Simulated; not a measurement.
C2H6FGa can be A, `C[CH](F)[GaH2]`, or B, `[CH3][GaH][CH2]F`.

Gas-phase electronic energies from the program, PBE0-D4/def2-TZVP geometries. CCSD(T)/CBS is the MP2 limit (def2-TZVPP, def2-QZVPP) plus CCSD(T) − MP2 in def2-TZVPP, frozen cores. DFT in def2-TZVPP. B3LYP here is the variant with VWN-RPA as its local correlation; programs differ in this. For Ga outer-core shells are correlated without core-valence functions, which leaves a few kJ/mol of doubt a bond. Scalar relativity is left out up to krypton. Each species was taken in one conformer, which may not be the lowest.

Problem. Which isomer does CCSD(T)/CBS put lower? Give the gap. (Best estimate.)

Solution. Computed: B, by 7.9 kcal/mol.

Problem. Give E(B) − E(A) in kcal/mol with r2SCAN-D4, MP2/def2-TZVPP, B3LYP, PBE0-D4, HF/def2-TZVPP, B2PLYP, PBE-D4. (An estimate is asked.)

Solution. The program gave: r2SCAN-D4 -7.0, MP2/def2-TZVPP -8.3, B3LYP -7.3, PBE0-D4 -7.1, HF/def2-TZVPP -6.1, B2PLYP -7.5, PBE-D4 -6.9. None reverses the order clearly.

Largest T1 diagnostic: 0.012.

In def2-TZVPP, CCSD(T) changes the Hartree–Fock value by −1.4 kcal/mol (the triples alone add +0.0 kcal/mol) and MP2 changes it by −2.2 kcal/mol.

Wall-clock times of runs on species here (10 atoms): PBE-D4/def2-TZVPP single point (2 runs), 1.9 to 2 s each; PBE0-D4/def2-TZVP vibrational analysis, 1.9 min. They ran on 4 threads of Arm Neoverse V1 or Intel Xeon 6975P-C. The hosts were shared with other jobs. The program was a development build.
